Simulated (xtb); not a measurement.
xtb input (GFN1-xTB):

```bash
xtb mol.xyz --gfn 1 --opt tight --chrg 0 --uhf 0
```
mol.xyz:
```
2

Tl    -0.00000000    -0.00000000    -1.13760339
I      0.00000000     0.00000000     1.73860141
```

End of the output:

```
         :::::::::::::::::::::::::::::::::::::::::::::::::::::
         ::                     SUMMARY                     ::
         :::::::::::::::::::::::::::::::::::::::::::::::::::::
         :: total energy              -5.208731964461 Eh    ::
         :: gradient norm              0.000231569218 Eh/a0 ::
         :: HOMO-LUMO gap              4.264576700536 eV    ::
         ::.................................................::
         :: SCC energy                -5.211389987094 Eh    ::
         :: -> electrostatic           0.013621265162 Eh    ::
         :: repulsion energy           0.003140139876 Eh    ::
         :: dispersion energy         -0.000482117243 Eh    ::
         :: halogen bond corr.         0.000000000000 Eh    ::
         :: add. restraining           0.000000000000 Eh    ::
         :: total charge              -0.000000000000 e     ::
         :::::::::::::::::::::::::::::::::::::::::::::::::::::

           -------------------------------------------------
          |                Property Printout                |
           -------------------------------------------------

    * Orbital Energies and Occupations

         #    Occupation            Energy/Eh            Energy/eV
      -------------------------------------------------------------
         1        2.0000           -0.7843630             -21.3436
         2        2.0000           -0.5129775             -13.9588
         3        2.0000           -0.3382654              -9.2047
         4        2.0000           -0.3382654              -9.2047
         5        2.0000           -0.3369366              -9.1685 (HOMO)
         6                         -0.1802163              -4.9039 (LUMO)
         7                         -0.1802163              -4.9039
         8                         -0.0402273              -1.0946
         9                          0.0129220               0.3516
        10                          0.0129220               0.3516
        11                          0.0409919               1.1154
        12                          0.0409919               1.1154
        13                          0.1743805               4.7451
      -------------------------------------------------------------
                  HL-Gap            0.1567203 Eh            4.2646 eV
             Fermi-level           -0.2585765 Eh           -7.0362 eV

  Mulliken/CM5 charges         n(s)   n(p)   n(d)
     1Tl    0.25682  0.25416   1.947  0.796  0.000
     2I    -0.25682 -0.25416   1.991  5.251  0.015

Wiberg/Mayer (AO) data.
largest (>0.10) Wiberg bond orders for each atom

 ---------------------------------------------------------------------------
     #   Z sym  total        # sym  WBO       # sym  WBO       # sym  WBO
 ---------------------------------------------------------------------------
     1  81 Tl   1.299 --     2 I    1.299
     2  53 I    1.299 --     1 Tl   1.299
 ---------------------------------------------------------------------------

Topologies differ in total number of bonds
Writing topology from bond orders to xtbtopo.mol

 dipole moment from electron density (au)
     X       Y       Z
   0.0000   0.0000  -1.7468  total (Debye):    4.440

           -------------------------------------------------
          |                Geometry Summary                 |
           -------------------------------------------------

      molecular mass/u    :      331.2878847
   center of mass at/Å    :       -0.0000000       0.0000000      -0.0399451
  moments of inertia/u·Å² :       -0.8211698E-54   0.6636092E+03   0.6636092E+03
rotational constants/cm⁻¹ :       -0.2052880E+56   0.2540295E-01   0.2540295E-01

optimized geometry written to: xtbopt.xyz

           -------------------------------------------------
          | TOTAL ENERGY               -5.208731964461 Eh   |
          | GRADIENT NORM               0.000231569218 Eh/α |
          | HOMO-LUMO GAP               4.264576700536 eV   |
           -------------------------------------------------

------------------------------------------------------------------------
------------------------------------------------------------------------
 total:
Note: The following floating-point exceptions are signalling: IEEE_DENORMAL
normal termination of xtb
 SCF:
 ANC optimizer:
```
